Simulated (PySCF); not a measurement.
**Core-level binding energies of B(CNMe)H3**

Species: B(CNMe)H3, C2H6BN.
Geometry (PBE0-D3(BJ)/def2-SVP, Å), atoms numbered from 1 in this order:
```xyz
10
C2H6BN angstrom
B      0.0003    0.0058   -2.0782
C      0.0006    0.0009   -0.5383
N      0.0016   -0.0027    0.6253
C     -0.0003   -0.0056    2.0299
H     -1.0342   -0.0166    2.4048
H      0.5069    0.8936    2.4089
H      0.5245   -0.8962    2.4052
H      1.1765    0.0085   -2.4193
H     -0.5893    1.0248   -2.4158
H     -0.5866   -1.0125   -2.4226
```

Level of theory: PySCF 2.14.0, delta-SCF UKS SCAN, pcX-2 on the ionised atom, pcseg-1 elsewhere, spin-free X2C. Vertical ΔSCF values, vacuum level as zero.

Task: What binding energy does each computed site have?

Result: 
```tsv
atom(s)	bonded to	level	binding energy (eV)	above the level's lowest (eV)	count
B1	C and 3 H	B 1s	193.61	0.00	1
C2	N and B	C 1s	293.06	0.00	1
C4	N and 3 H	C 1s	293.75	+0.69	1
N3	2 C	N 1s	406.77	0.00	1
```

The listed C 1s values span 0.69 eV, from C2 (bonded to N and B) to C4 (bonded to N and 3 H).

Task: Which effective nuclear charge Zeff reproduces each element's mean 1s value in the hydrogen-like formula E = 13.606 eV × Zeff²?

Result: B (Z = 5): mean 193.6 eV, Zeff = 3.77, Z − Zeff = 1.23; C (Z = 6): mean 293.4 eV, Zeff = 4.64, Z − Zeff = 1.36; N (Z = 7): mean 406.8 eV, Zeff = 5.47, Z − Zeff = 1.53. Means run over the listed sites, weighted by atom count.

Geometry: PBE0-D3(BJ)/def2-SVP; no solvent, vibrations or thermal averaging.

Cost: the PySCF run behind this (10 atoms in its input) took 17 s on one thread (processor not recorded).
